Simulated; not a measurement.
Question: Md IV, 98 electrons, occupied as [Rn] 5f12. Calculated with a radial shooting solver on a logarithmic mesh with Libxc functionals: non-relativistic Kohn-Sham, PBE, spin-polarised, spherical densities, point nucleus; open shells are filled with parallel spins first (spin-orbit coupling, left out, can overturn this in heavy ions); relativity is left out, which matters for an element this heavy. Some entries of the table are withheld. Estimate them.

| orbital | occ. | eigenvalue (eV) | <1/r> (bohr^-1) | <r^2> (bohr^2) |
|---|---|---|---|---|
| 1s down | 1 | -121972.5 | 100.4 | 0.0002990 |
| 1s up | 1 | -121972.5 | 100.4 | 0.0002990 |
| 2s up | 1 | -21577.53 | 23.91 | 0.004558 |
| 2s down | 1 | -21577.50 | 23.91 | 0.004558 |
| 2p up | 3 | -20943.98 | 23.96 | 0.003338 |
| 2p down | 3 | -20943.96 | 23.96 | 0.003338 |
| 3s up | 1 | -5621.216 | 9.496 | 0.02707 |
| 3s down | 1 | -5620.777 | 9.497 | 0.02707 |
| 3p up | 3 | -5304.703 | 9.467 | 0.02458 |
| 3p down | 3 | -5304.299 | 9.468 | 0.02458 |
| 3d up | 5 | -4713.218 | 9.430 | 0.01843 |
| 3d down | 5 | -4712.918 | 9.431 | 0.01843 |
| 4s up | 1 | -1502.809 | 4.383 | 0.1177 |
| 4s down | 1 | -1502.645 | 4.384 | 0.1177 |
| 4p up | 3 | -1351.735 | 4.313 | 0.1170 |
| 4p down | 3 | -1351.560 | 4.313 | 0.1169 |
| 4d up | 5 | -1068.715 | 4.177 | 0.1133 |
| 4d down | 5 | -1068.505 | 4.177 | 0.1133 |
| 4f up | 7 | -672.6170 | 3.973 | 0.1009 |
| 4f down | 7 | -672.2846 | 3.973 | 0.1008 |
| 5s up | 1 | -349.5284 | 2.093 | 0.4740 |
| 5s down | 1 | -348.2306 | 2.095 | 0.4735 |
| 5p up | 3 | -287.4811 | 2.006 | 0.5088 |
| 5p down | 3 | -286.1520 | 2.007 | 0.5083 |
| 5d up | 5 | -176.9740 | 1.810 | 0.6073 |
| 5d down | 5 | -175.5963 | 1.811 | 0.6071 |
| 6s up | 1 | -67.4752 | 0.8804 | 2.382 |
| 6s down | 1 | -66.7599 | 0.8756 | 2.403 |
| 6p up | 3 | -49.9922 | 0.7845 | 2.966 |
| 6p down | 3 | -49.4348 | 0.7792 | 2.999 |
| 5f up | 7 | (1) | 1.364 | 1.101 |
| 5f down | 5 | (2) | 1.360 | 1.115 |

Answer: 
(1) 5f up eigenvalue (eV): -45.2197
(2) 5f down eigenvalue (eV): -43.9257

Run time: the run behind this took 0.56 s of wall time on one thread (processor not recorded).
